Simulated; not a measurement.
Reactions of C$_{3}$H$_{5}$F$_{2}$N, SMILES `N=C(CF)CF`.

Calculated with an electronic-structure code (gas phase, PBE0-D4/def2-TZVP geometries, no zero-point term in ΔE). CCSD(T)/CBS is the MP2 limit (def2-TZVPP, def2-QZVPP) plus CCSD(T) − MP2 in def2-TZVPP, frozen cores. This one scheme is used for every species, atoms too. DFT in def2-TZVPP. B3LYP here is the variant with VWN-RPA as its local correlation; programs differ in this. No spin–orbit coupling; open shells (•) take unrestricted orbitals. Spin–orbit coupling would lower the free atoms: a little for C, F. Bonds to Ga are less sure, by a few kJ/mol each and by 10 to 20 or more in all where they break to atoms, as the def2 sets lack core-valence functions. Scalar relativity is left out up to krypton. Each species was taken in one conformer, which may not be the lowest.

```csv
reaction,CCSD/CBS(def2) (kJ/mol),MP2/CBS(def2) (kJ/mol),B3LYP-D4 (kJ/mol),PBE-D4 (kJ/mol),CCSD(T)/CBS(def2) (kJ/mol)
`N=C(CF)CF` + H₂ → `N=CCF` + `CF`,-39,-30,-36,-30,-34
`N=C(CF)CF` + `C=CCO` → `C=CCOCF` + `N=CCF`,21,25,17,19,21
`N=C(CF)CF` + `Cl[BH][GaH2]` → `FC[B](Cl)[GaH2]` + `N=CCF`,-26,-26,-30,-31,-26
`N=C(CF)CF` → `[CH]F` + `N=CCF`,382,413,384,400,385
`N=C(CF)CF` → 3 C• + 2 F• + 5 H• + N•,4307,4496,4401,4559,4388
`N=C(CF)CF` + H₂ → `CC(=N)CF` + H–F,-119,-124,-105,-106,-118
`N=C(CF)CF` + CH₄ → `CC(=N)CF` + `CF`,7,7,9,9,8
`N=C(CF)CF` + NH₃ → `N=C(CN)CF` + H–F,-17,-27,-8,-13,-19
`N=C(CF)CF` → `C=NC(C)(F)F`,-40,-42,-38,-38,-41
```

Largest T1 diagnostic: 0.018, for `[CH]F`.

Wall-clock times of runs on species here (2 to 13 atoms): PBE-D4/def2-TZVPP single point (15 runs), 0.1 to 4.5 s each; B3LYP-D4/def2-TZVPP single point (15 runs), 0.1 to 9.5 s each; PBE0-D4/def2-TZVP relaxation (15 runs), 0.15 to 96 s each; CCSD(T)/def2-TZVPP single point (15 runs), 0.1 s to 7.5 min each. They ran on 2 to 4 threads of various AMD EPYC, Arm Neoverse and Intel Xeon processors (where recorded). Some hosts were shared, and the program was a development build.
